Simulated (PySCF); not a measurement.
PySCF was given this input:
```python
from pyscf import gto, scf, dft

mol = gto.Mole()
mol.atom = '''
    C    -1.07799219    0.02838501    0.00627118
    C     0.34217185   -0.47008600    0.13522217
    N     1.23983392    0.32551057   -0.11379751
    H    -1.55551587   -0.60779227   -0.73783391
    H    -1.53194100   -0.09395255    0.98882234
    H    -1.17645856    1.07337678   -0.30336599
'''
mol.basis = 'sto-3g'
mol.spin = 2
mol.verbose = 4
mol.build()

mf = dft.UKS(mol)
mf.xc = 'camb3lyp'
mf.kernel()
```

What does this run give for the Mulliken (on the basis functions themselves) charges in atom order, dipole moment?


```json
{
 "Mulliken (on the basis functions themselves) charges in atom order": "C1 -0.26, C2 0.09, N3 -0.15, H4 0.10, H5 0.10, H6 0.11",
 "dipole_moment": "1.75 D"
}
```

These values belong to triplet acetonitrile with a bent C–C–N chain, an excited state: the molecule's ground state is a singlet with a linear chain. The SCF solution isn't shown to be the lowest triplet.
